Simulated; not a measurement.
Fractional charge and spin in the 7s shell of livermorium: the spin-up occupation runs from 0 to 1 and the spin-down occupation from 0 to 1; the fullest corner is Lv, [Rn] 5f14 6d10 7p(up 2, down 2) 7s(up 1, down 1). Calculated with a radial shooting solver on a logarithmic mesh with Libxc functionals: scalar-relativistic Kohn-Sham, PBE, spin-polarised, spherical densities, finite nucleus; Fermi nuclear charge, rms radius of each element as measured or else 0.836 A^(1/3) + 0.57 fm. Energy (eV) minus the two flat planes that join the four corners (they meet along the diagonal where the two added fractions sum to one electron); zero is where a piecewise linear energy would lie.

| down \ up | 0 | 0.5 | 1 |
|---|---|---|---|
| 0 | 0.000 | -1.225 | 0.000 |
| 0.5 | -1.225 | 0.176 | -1.108 |
| 1 | 0.000 | -1.108 | 0.000 |

Corners above the fullest one (they belong to Lv+ and the next ion): (up 1, down 0) 25.802 eV, (up 0, down 1) 25.802 eV, (up 0, down 0) 61.667 eV. With half an added electron in each spin the energy lies 0.176 eV from the planes, and with half an added electron in spin up alone -1.225 eV. The planes are only a guide here: the flat-plane condition holds for ground states with one frontier orbital, while this shell lies below other occupied shells, so the corners above the fullest one are inner-hole states and not the ground states of those ions.

Time and hardware: 6 timed runs behind this took 0.36 to 0.37 s of wall time each (median 0.36 s), on one thread of Arm Neoverse V2. The hosts were shared with other jobs, which can slow a run.
